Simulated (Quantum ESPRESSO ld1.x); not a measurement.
Values are calculated unless marked as measured or tabulated.
The run below uses ld1.x (Quantum ESPRESSO 7.5).

```
 &input
    zed=90.0,
    iswitch=1,
    rel=0,
    dft='REVPBE',
    config='[Rn] 6d1 7s2',
    verbosity='high',
    prefix='ld1',
    max_out_wfc=37,
    file_charge='ld1.rho',
 /
```

Command: `OMP_NUM_THREADS=1 ld1.x < ld1.in > ld1.out`

Output (excerpt):

```
     Program LD1 v.7.5 starts

     --------------------------- All-electron run ----------------------------

     atomic number is 90.00
     dft =REVPBE   lsd =0 sic =0 latt =0  beta=0.20 tr2=1.0E-14
     Exchange-correlation= REVPBE
                           (   1   4   4   4   0   0   0)
     mesh =2015 r(mesh) = 100.70448 a.u. xmin = -7.00 dx = 0.00800
     1 Ry =  13.60569312 eV

     n l     nl                  e(Ry)          e(Ha)          e(eV)
     1 0     1S 1( 2.00)   -7053.908034691   -3526.954017346 -95973.3080378
     2 0     2S 1( 2.00)   -1217.886026278    -608.943013139 -16570.1835323
     2 1     2P 1( 6.00)   -1177.261783593    -588.630891797 -16017.4625530
     3 0     3S 1( 2.00)    -304.878441764    -152.439220882  -4148.0825185
     3 1     3P 1( 6.00)    -285.134644061    -142.567322031  -3879.4544658
     4 0     4S 1( 2.00)     -76.318914469     -38.159457235  -1038.3717297
     4 1     4P 1( 6.00)     -67.296407102     -33.648203551   -915.6142633
     3 2     3D 1(10.00)    -248.280671149    -124.140335574  -3378.0306200
     5 0     5S 1( 2.00)     -17.178120064      -8.589060032   -233.7202300
     5 1     5P 1( 6.00)     -13.758860701      -6.879430351   -187.1988364
     4 2     4D 1(10.00)     -50.513194882     -25.256597441   -687.2670282
     6 0     6S 1( 2.00)      -3.220642195      -1.610321098    -43.8190694
     5 2     5D 1(10.00)      -7.831394013      -3.915697006   -106.5515437
     4 3     4F 1(14.00)     -27.358812002     -13.679406001   -372.2356003
     6 1     6P 1( 6.00)      -2.240772594      -1.120386297    -30.4872643
     6 2     6D 1( 1.00)      -0.837489288      -0.418744644    -11.3946222
     7 0     7S 1( 2.00)      -0.654269064      -0.327134532     -8.9017841

     final scf error:  6.6E-15 reached in  29 iterations

     Etot =  -48727.201372 Ry,  -24363.600686 Ha, -662967.348616 eV

     Ekin =   48717.177516 Ry,   24358.588758 Ha,  662830.967096 eV
     Encl = -115521.023020 Ry,  -57760.511510 Ha,-1571743.588464 eV
     Eh   =   18915.910142 Ry,    9457.955071 Ha,  257364.068532 eV
     Exc  =    -839.266010 Ry,    -419.633005 Ha,  -11418.795780 eV
```

Run on one thread of a shared host, so times are rough (Intel(R) Xeon(R) Processor @ 2.60GHz): 0.61 s of CPU time, 0.63 s wall, 29 iterations on 2015 mesh points.
